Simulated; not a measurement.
The numbers below are computed, except where a source is named.
Sm I, configuration [Xe] 4f6 6s1 6p1 (not the ground configuration). Level of theory: scalar-relativistic Kohn-Sham, LDA (Slater exchange, Perdew-Wang correlation), spin-unpolarised, spherical densities, finite nucleus; Fermi nuclear charge, rms radius 5.0819 fm (a radial shooting solver on a logarithmic mesh with Libxc functionals).

Normalised radial functions P(r) = r R(r), r in bohr:

```
   r/bohr * 4d, o 6p (the largest magnitude, 1.35, reaches the edge; | marks zero, & curves that meet)
 0.001307                             &
   0.0018                             &
 0.002478                             &
 0.003413                             &
   0.0047                             &
 0.006472                             &
 0.008913                             &
  0.01218                             &
  0.01677                             &
  0.02309                             |&
   0.0318                             |o*
   0.0438                             |o *
  0.06031                             |o    *
  0.08306                             o         *
   0.1144                             o             *
   0.1575                            o|              *
   0.2169                            o|         *
   0.2987                          *  o
   0.4114          *                  | o
   0.5665  *                          | o
   0.7802      *                     o|
    1.074                 *        o  |
     1.48                         *o  |
    2.021                            *o
    2.784                             *    o
    3.834                             *       o
    5.279                             *        o
     7.27                             *      o
    10.01                             *  o
    13.79                             *o
    18.99                             &
```

4d: eigenvalue -129.96 eV, 1 radial node at r = 0.279 bohr, <r> = 0.671 bohr, 90 % of the charge inside 1.01 bohr. 6p: eigenvalue -1.841 eV, 4 radial nodes at r = 0.0983, 0.289, 0.722, 2.04 bohr, <r> = 5.74 bohr, 90 % of the charge inside 8.58 bohr.

The calculation behind this took 0.18 s (wall time) on one thread (processor not recorded).
